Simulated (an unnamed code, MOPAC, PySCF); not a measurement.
Complex: HF (SMILES F) (first 2 atoms) with C3H6O (SMILES CC(C)=O); geometry from B3LYP-D3(BJ)/def2-TZVP, rigid monomers moved along the line of their centres of mass till H2···O6 is 2.27 Å.
(charge 0, multiplicity 1):
```xyz
12

F      0.54772    -0.26638     0.36995
H     -0.02770    -0.29931     1.12957
C      1.19625     0.04921     4.19603
C     -0.28804    -0.19367     4.22328
C     -0.95216    -0.26491     5.57059
O     -0.94224    -0.32647     3.20340
H      1.38748     1.07889     4.51229
H      1.70273    -0.60030     4.91261
H      1.59819    -0.09728     3.19662
H     -2.03352    -0.28216     5.46087
H     -0.62463    -1.17469     6.08159
H     -0.64589     0.57636     6.19568
```

```csv
level,interaction energy (meV)
PM3,-112.6
PM6,-169.4
PM7,-178.6
HF/3-21G (no counterpoise),-436.4
BP86/6-31G* (no counterpoise),-362.8
r2SCAN/def2-TZVPPD,-331.8
r2SCAN-D3(BJ)/def2-TZVPPD,-341.0
B3LYP/3-21G (no counterpoise),-471.3
B3LYP/6-311+G** (no counterpoise),-331.4
B3LYP-D3(BJ)/def2-TZVPPD,-340.1
B3LYP-D4/def2-TZVPPD,-333.0
PBE0-D3(BJ)/def2-TZVPPD,-339.0
PBE0-D4/def2-TZVPPD,-335.5
M06-2X/6-31G* (no counterpoise),-384.3
wB97M-V/def2-TZVPPD,-329.5
MP2/6-31G*,-288.0
MP2/6-31G* (no counterpoise),-385.4
MP2/aug-cc-pVDZ,-303.6
CCSD/aug-cc-pVDZ,-303.8
CCSD(T)/aug-cc-pVDZ,-307.3
```

The rows run from -471.3 (B3LYP/3-21G (no counterpoise)) to -112.6 meV (PM3). In aug-cc-pVDZ the value moves MP2 -303.6, CCSD -303.8, CCSD(T) -307.3, a shift of -3.7 from MP2 to CCSD(T). The dispersion term adds -9.2 in r2SCAN-D3(BJ).

Monomers are frozen at their geometry in the pair; levels with a basis set take the counterpoise correction. Rows marked so take none.

Cores are frozen in the correlated methods. Rows in 3-21G, 6-311+G**, 6-31G* carry no dispersion term and start afresh at each structure (6-31G* with six Cartesian d functions). MP2/6-31G* freezes PySCF's default core. The state that PM3, PM6, PM7 reach isn't checked; PM7 holds dispersion and hydrogen-bond terms.

Run with the unnamed code (Gaussian basis) for Hartree–Fock, density functionals and correlated methods; MOPAC for PM3, PM6, PM7 (differences of heats of formation); PySCF for 3-21G rows, 6-311+G** rows, 6-31G* rows, the dispersion terms. Values without a source in brackets are computed.

The unnamed code is an electronic-structure program.
